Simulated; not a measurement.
All-electron atom: the xenon ion Xe4+ in [Kr] 4d10 5s2 5p2. Method: Dirac Kohn-Sham, exchange-only PBE, spin-unpolarised, spherical densities, finite nucleus; open shells are shared between the two j in proportion to 2j + 1; Fermi nuclear charge, rms radius 4.7859 fm; computed with a radial shooting solver on a logarithmic mesh with Libxc functionals.

Radial electron density D(r) = 4 pi r^2 rho(r):

| r (bohr) | D(r) (e/bohr) |
|---|---|
| 0.001074 | 2.393 |
| 0.00123 | 3.021 |
| 0.001421 | 3.857 |
| 0.001628 | 4.843 |
| 0.00188 | 6.141 |
| 0.002154 | 7.655 |
| 0.002487 | 9.621 |
| 0.002849 | 11.88 |
| 0.003291 | 14.76 |
| 0.00377 | 17.99 |
| 0.004354 | 22.01 |
| 0.004988 | 26.39 |
| 0.005761 | 31.64 |
| 0.0066 | 37.12 |
| 0.007623 | 43.34 |
| 0.008733 | 49.41 |
| 0.01009 | 55.74 |
| 0.01156 | 61.26 |
| 0.01334 | 66.17 |
| 0.01529 | 69.50 |
| 0.01766 | 71.28 |
| 0.02039 | 71.11 |
| 0.02336 | 69.37 |
| 0.02698 | 66.47 |
| 0.03091 | 63.73 |
| 0.0357 | 62.15 |
| 0.0409 | 63.06 |
| 0.04723 | 67.23 |
| 0.05412 | 73.85 |
| 0.0625 | 82.03 |
| 0.0716 | 88.44 |
| 0.08269 | 91.10 |
| 0.09474 | 88.33 |
| 0.1094 | 80.66 |
| 0.1254 | 72.06 |
| 0.1448 | 65.95 |
| 0.1659 | 65.78 |
| 0.1915 | 70.79 |
| 0.2195 | 76.00 |
| 0.2534 | 75.92 |
| 0.2904 | 67.52 |
| 0.3353 | 52.02 |
| 0.3873 | 36.37 |
| 0.4437 | 27.35 |
| 0.5124 | 25.59 |
| 0.5871 | 28.08 |
| 0.678 | 29.76 |
| 0.7768 | 27.54 |
| 0.8971 | 21.69 |
| 1.028 | 15.32 |
| 1.187 | 9.930 |
| 1.36 | 6.731 |
| 1.57 | 4.795 |
| 1.799 | 3.567 |
| 2.078 | 2.429 |
| 2.381 | 1.478 |
| 2.749 | 0.7271 |
| 3.15 | 0.3050 |
| 3.638 | 0.09516 |
| 4.168 | 0.02420 |
| 4.813 | 0.004099 |
| 5.514 | 0.0005427 |

D(r) has 4 maxima, at r = 0.0187, 0.0827, 0.236, 0.673 bohr, and minima at 0.0366, 0.156, 0.492 bohr, inside which lie 2.03, 11.21, 28.95 electrons.

Time and hardware: the run behind this took 0.17 s of wall time on one thread (processor not recorded).
